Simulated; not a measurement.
Consider the substitution at a C–Si bond: `C#C[SiH](F)Cl` + `CN[SiH2]F` → `C#CN(C)[SiH2]F` + `F[SiH2]Cl`.

Computed with an electronic-structure code on PBE0-D4/def2-TZVP structures; ΔE is electronic, products minus reactants. CCSD(T)/CBS is the MP2 limit (def2-TZVPP, def2-QZVPP) plus CCSD(T) − MP2 in def2-TZVPP, frozen cores. This one scheme is used for every species. DFT in def2-TZVPP. Each species was taken in one conformer, which may not be the lowest.

```json
{"level": "PBE-D4", "ΔE (kcal/mol)": "17.8", "difference from CCSD(T)/CBS": "-4.0"}
{"level": "PBE0-D4", "ΔE (kcal/mol)": "18.3", "difference from CCSD(T)/CBS": "-3.5"}
{"level": "ωB97X-V", "ΔE (kcal/mol)": "19.2", "difference from CCSD(T)/CBS": "-2.6"}
{"level": "ωB97M-V", "ΔE (kcal/mol)": "20.4", "difference from CCSD(T)/CBS": "-1.4"}
{"level": "B2PLYP", "ΔE (kcal/mol)": "20.4", "difference from CCSD(T)/CBS": "-1.4"}
{"level": "PBE", "ΔE (kcal/mol)": "18.2", "difference from CCSD(T)/CBS": "-3.6"}
{"level": "r2SCAN", "ΔE (kcal/mol)": "19.8", "difference from CCSD(T)/CBS": "-2.0"}
{"level": "PBE0", "ΔE (kcal/mol)": "18.6", "difference from CCSD(T)/CBS": "-3.2"}
{"level": "HF/def2-TZVPP", "ΔE (kcal/mol)": "20.5", "difference from CCSD(T)/CBS": "-1.3"}
{"level": "MP2/def2-TZVPP", "ΔE (kcal/mol)": "21.1", "difference from CCSD(T)/CBS": "-0.7"}
{"level": "SCS-MP2/def2-TZVPP", "ΔE (kcal/mol)": "21.2", "difference from CCSD(T)/CBS": "-0.6"}
{"level": "CCSD/def2-TZVPP", "ΔE (kcal/mol)": "21.2", "difference from CCSD(T)/CBS": "-0.6"}
{"level": "CCSD(T)/def2-TZVPP", "ΔE (kcal/mol)": "21.1", "difference from CCSD(T)/CBS": "-0.7"}
{"level": "MP2/def2-QZVPP", "ΔE (kcal/mol)": "21.5", "difference from CCSD(T)/CBS": "-0.3"}
{"level": "HF/CBS(def2)", "ΔE (kcal/mol)": "20.5", "difference from CCSD(T)/CBS": "-1.3"}
{"level": "MP2/CBS(def2)", "ΔE (kcal/mol)": "21.8", "difference from CCSD(T)/CBS": "0.0"}
{"level": "CCSD(T)/CBS", "ΔE (kcal/mol)": "21.8", "difference from CCSD(T)/CBS": "0"}
```

Largest T1 diagnostic among the species: 0.012.

CCSD(T)/CBS has its own doubt, a few kJ/mol and more with outer-core shells, so smaller differences from it don't rank the levels.

Wall times of runs on species here (5 to 12 atoms): PBE-D4/def2-TZVPP single point (4 runs), 1.8 to 3.2 s each on 2 to 4 threads; wB97X-V/def2-TZVPP single point (4 runs), 3.8 to 13 s each on 2 to 4 threads; MP2/def2-QZVPP single point (3 runs), 13 to 33 s each on 2 to 4 threads; PBE0-D4/def2-TZVP vibrational analysis (3 runs), 21 s to 3.2 min each on 2 threads. They ran on AMD EPYC 7R13 or Arm Neoverse V1 (where recorded). Some hosts were shared, so the times are rough. The program was a development build.
